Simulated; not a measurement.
Ds I, configuration [Rn] 5f14 6d8 7s2 (a chosen configuration; the ground configuration is not known).

Calculated with a radial shooting solver on a logarithmic mesh with Libxc functionals: scalar-relativistic Kohn-Sham, exchange-only LDA, spin-unpolarised, spherical densities, finite nucleus; Fermi nuclear charge, rms radius 6.05 fm (estimated from 0.836 A^(1/3) + 0.57 fm).

Energy parts (hartree):
total: -44641.2110
kinetic: 58147.6135
electron-nucleus: -118173.0278
Hartree: 16010.4007
exchange: -626.1974

Orbitals (lengths in bohr, moments of r in powers of bohr; <r^-3> diverges for s and p1/2):
| orbital | occ. | eigenvalue (hartree) | <r> | <r^2> | <r^-3> |
|---|---|---|---|---|---|
| 1s | 2 | -6717.239 | 0.01016 | 0.0001502 | - |
| 2s | 2 | -1354.983 | 0.04265 | 0.002188 | - |
| 2p | 6 | -1031.994 | 0.04256 | 0.002233 | 106300 |
| 3s | 2 | -361.0426 | 0.1111 | 0.01420 | - |
| 3p | 6 | -274.6328 | 0.1202 | 0.01681 | 27750 |
| 3d | 10 | -219.9654 | 0.1107 | 0.01432 | 2504 |
| 4s | 2 | -101.7655 | 0.2372 | 0.06355 | - |
| 4p | 6 | -73.77910 | 0.2649 | 0.07965 | 7985 |
| 4d | 10 | -52.98159 | 0.2735 | 0.08589 | 677.7 |
| 4f | 14 | -33.35691 | 0.2602 | 0.07808 | 158.9 |
| 5s | 2 | -25.71349 | 0.4696 | 0.2466 | - |
| 5p | 6 | -16.42414 | 0.5418 | 0.3294 | 2256 |
| 5d | 10 | -8.92225 | 0.6139 | 0.4269 | 167.3 |
| 6s | 2 | -4.35989 | 0.9740 | 1.057 | - |
| 5f | 14 | -2.05440 | 0.7522 | 0.6614 | 27.28 |
| 6p | 6 | -1.94960 | 1.226 | 1.687 | 424.6 |
| 7s | 2 | -0.27948 | 2.634 | 7.910 | - |
| 6d | 8 | -0.20635 | 1.914 | 4.351 | 15.55 |
| 7p | 0 | -0.01500 | 5.424 | 37.06 | 14.51 |

The highest occupied level is 6d at -5.615 eV. The electron density at the nucleus is 3.346e+07 e/bohr^3 (large components only). Summed over all electrons, <r^2> = 81.71 bohr^2, which gives a Langevin (diamagnetic) susceptibility term of -64.7 x 10^-6 cm^3/mol.

Time and hardware: the run behind this took 0.19 s (wall time) on one thread (processor not recorded).
